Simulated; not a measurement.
Values are calculated unless marked as measured or tabulated.
Mean orbital radii <r> (bohr) of the neptunium ion Np+, [Rn] 5f4 6d1 7s1, of relativity; Dirac values are averaged over j with weights 2j + 1. Spin-unpolarised spherical Kohn-Sham, PBE, point nucleus unless stated (finite: rms radius 5.7436 fm), a radial shooting solver on a logarithmic mesh with Libxc functionals. A level marked "c x" has the speed of light scaled by that factor and shares open shells by 2j + 1; other Dirac levels either fill j = l - 1/2 first or share by 2j + 1.

| shell | non-rel. |
|---|---|
| 4p | 0.3597 |
| 4d | 0.3556 |
| 4f | 0.3417 |
| 5s | 0.7427 |
| 5p | 0.7737 |
| 5d | 0.8588 |
| 6s | 1.658 |
| 6p | 1.862 |
| 5f | 1.248 |
| 6d | 2.754 |
| 7s | 4.251 |
| 7p (empty) | 5.153 |

Give the values at the level "Dirac, c x 10".

Answer. 
shell       Dirac, c x 10  change of magnitude (%)
4p                 0.3595                    -0.06
4d                 0.3555                    -0.01
4f                 0.3417                    +0.01
5s                 0.7419                    -0.11
5p                 0.7733                    -0.05
5d                 0.8589                    0.00
6s                  1.656                    -0.11
6p                  1.861                    -0.05
5f                  1.249                    +0.09
6d                  2.756                    +0.06
7s                  4.247                    -0.10
7p (empty)          5.152                    -0.03

Cost: of two timed runs behind this, the shorter took 0.16 s of wall time and the longer 0.23 s, on one thread (processor not recorded).
